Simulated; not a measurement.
H2Te, charge -1, doublet, at the geometry of the source list (a state made from the parent by changing its charge; the spin is typed, not shown lowest) (core potentials on Te) (a gas-phase anion, which may not be bound at this level).

Here is a job for the program.
Input:
```yaml
crystal:
  periodic: [false, false, false]
  atoms:
    - {symbol: Te, position_ang: [-0.00170000, 0.78910000, 0.00000000]}
    - {symbol: H, position_ang: [-1.13910000, -0.39800000, 0.00000000]}
    - {symbol: H, position_ang: [1.14080000, -0.39100000, 0.00000000]}
basis:
  gaussian:
    orbitals: def2-SVP
hamiltonian:
  xc: b3lyp
total_charge: -1
magnetization: {spin_polarized: true, initial_magnetization: 1}
```

Task: What does this run give for the <S^2>, number of basis functions?

Result: 
| Quantity | Value |
|---|---|
| <S^2> | 0.753 |
| number of basis functions | 36 |

A gas-phase anion may not be bound at this level; its values then depend on the basis.
